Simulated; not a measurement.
Reactions of C2H8GeO, SMILES `CC[O][GeH3]`.

Isolated molecules relaxed with PBE0-D4/def2-TZVP; ΔE leaves out vibrations. CCSD(T)/CBS adds triple-zeta CCSD(T) − MP2 to the extrapolated MP2 energy (def2 sets, frozen cores). This one scheme is used for every species. DFT in def2-TZVPP. Triplets are unrestricted, without spin–orbit coupling. For Ga, Ge outer-core shells are correlated without core-valence functions, which leaves a few kJ/mol of doubt a bond. Scalar relativity is left out up to krypton. Each species was taken in one conformer, which may not be the lowest.

```tsv
reaction	CCSD(T)/CBS(def2) (kcal/mol)
`CC[O][GeH3]` + `C=[CH][GaH][Cl]` → `[Cl][GaH][GeH3]` + `C=COCC`	6.6
`CC[O][GeH3]` + `[SiH3]S` → `CCS[SiH3]` + `[OH][GeH3]`	-7.7
`CC[O][GeH3]` + `O=CCB(F)F` → `O=C[CH2][GeH3]` + `CCOB(F)F`	-23.0
`CC[O][GeH3]` → `OC[CH2][GeH3]`	?
`CC[O][GeH3]` → ethanol + `[GeH2]`	?
`CC[O][GeH3]` → `C[O][GeH3]` + `[CH2]` (triplet)	107.6
`CC[O][GeH3]` → GeH₄ + acetaldehyde	25.3
`CC[O][GeH3]` + `C[SiH2]N` → `C[SiH2][NH][GeH3]` + ethanol	?
`CC[O][GeH3]` + `O=CO` → `O=C[O][GeH3]` + ethanol	-2.4
`CC[O][GeH3]` + `N[SiH](O)F` → `O[SiH](F)[NH][GeH3]` + ethanol	3.5
```

(1) Fill in the missing values. (An estimate is asked.)

Largest T1 diagnostic: 0.016, for `O=CO`.

Answers

(1) The program gave: `CC[O][GeH3]` → `OC[CH2][GeH3]`: +9.2 kcal/mol; `CC[O][GeH3]` → ethanol + `[GeH2]`: +46.0 kcal/mol; `CC[O][GeH3]` + `C[SiH2]N` → `C[SiH2][NH][GeH3]` + ethanol: +2.9 kcal/mol.

Wall-clock times of runs on species here (3 to 13 atoms): PBE0-D4/def2-TZVPP single point (23 runs), 0.4 to 7.5 s each on 2 to 4 threads; PBE0-D4/def2-TZVP vibrational analysis (20 runs), 1.9 s to 6.6 min each on 2 to 4 threads, plus one NVIDIA H100 GPU for one of the runs. They ran on various AMD EPYC, Arm Neoverse and Intel Xeon processors (where recorded). Some hosts and some GPUs were shared, and the program was a development build.
